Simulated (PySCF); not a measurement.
Bk²⁺: ionisation energy

Bk²⁺ [Rn] 5f9 (high-spin determinant) → Bk³⁺ [Rn] 5f8 (7F), as a difference of total energies. All numbers are calculated (PySCF 2.14, the spin-free X2C one-electron Hamiltonian (Gaussian nucleus), in cc-pVDZ-X2C (9s8p6d4f1g, 100 functions)). Correlated levels: valence: [Xe] 4f14 5d10 frozen; valence and next inner shell: [Kr] 4d10 4f14 frozen. The calculations carry no spin-orbit coupling.

| method | ionisation energy (eV) |
| --- | --- |
| UHF | 18.663 |
| LDA | 23.050 |
| PBE | 22.823 |
| PBE0 | 22.128 |
| r2SCAN | 22.389 |
| MP2 (valence) | 21.480 |
| SCS-MP2 (valence) | 21.393 |
| MP2 (valence and next inner shell) | 21.537 |
| SCS-MP2 (valence and next inner shell) | 21.335 |

Task: How much does correlation contribute at MP2 (valence and next inner shell)?

Result: 21.537 − (18.663) = 2.874 eV, measured against UHF.

A first-order spin-orbit estimate (lowest level to lowest level, LS coupling) adds 0.391 eV.

Errors of the correlated levels include the incompleteness of this basis and the frozen core.

One determinant can mix LS terms or lose the atom's symmetry, so its energy needn't be that of a pure term.

For comparison: 21.6 ± 0.4 eV (semi-empirical (NIST evaluation); NIST Atomic Spectra Database, ionization energies).
